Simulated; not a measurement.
Reactions of `CB(Cl)Cl`.

Computed with an electronic-structure code on PBE0-D4/def2-TZVP structures; ΔE is electronic, products minus reactants. CCSD(T)/CBS is the MP2 limit (def2-TZVPP, def2-QZVPP) plus CCSD(T) − MP2 in def2-TZVPP, frozen cores. This one scheme is used for every species, atoms too. No spin–orbit coupling; open shells (•) take unrestricted orbitals. Spin–orbit coupling would lower the free atoms: a little for Cl. def2 core potentials past Kr. Bonds to I, Se are less sure, by a few kJ/mol each and by 10 to 20 or more in all where they break to atoms, as the def2 sets lack core-valence functions. Scalar relativity is left out up to krypton. One conformer a species, not always the lowest.

Problem. Order these by ΔE at CCSD(T)/CBS, lowest first. (Estimate.)
A. `CB(Cl)Cl` → `ClBCl` + `[CH2]` (triplet)
B. `CB(Cl)Cl` + `N=C=O` → `CB(Cl)N=C=O` + HCl
C. `CB(Cl)Cl` → `C[B]Cl`• + Cl•
D. `CB(Cl)Cl` + HI → `ClB(Cl)I` + CH₄
E. `CB(Cl)Cl` + CH₃SH → `CSB(Cl)Cl` + CH₄
F. `CB(Cl)Cl` → `Cl[B]Cl`• + `[CH3]`•
G. `CB(Cl)Cl` + H₂Se → `ClB(Cl)[SeH]` + CH₄
H. `CB(Cl)Cl` + NH₃ → `NB(Cl)Cl` + CH₄

Solution. H (-1.19 eV), E (-0.76 eV), G (-0.59 eV), D (-0.48 eV), B (-0.19 eV), F (+4.77 eV), A (+5.07 eV), C (+5.38 eV).

Largest T1 diagnostic: 0.018, for `N=C=O`.

Wall times of runs on species here (2 to 9 atoms): PBE0-D4/def2-TZVPP single point (18 runs), 0.2 to 3.5 s each; MP2/def2-QZVPP single point (7 runs), 8 to 35 s each. They ran on 2 to 4 threads of various AMD EPYC, Arm Neoverse and Intel Xeon processors (where recorded). Some hosts were shared with other jobs. The program was a development build.
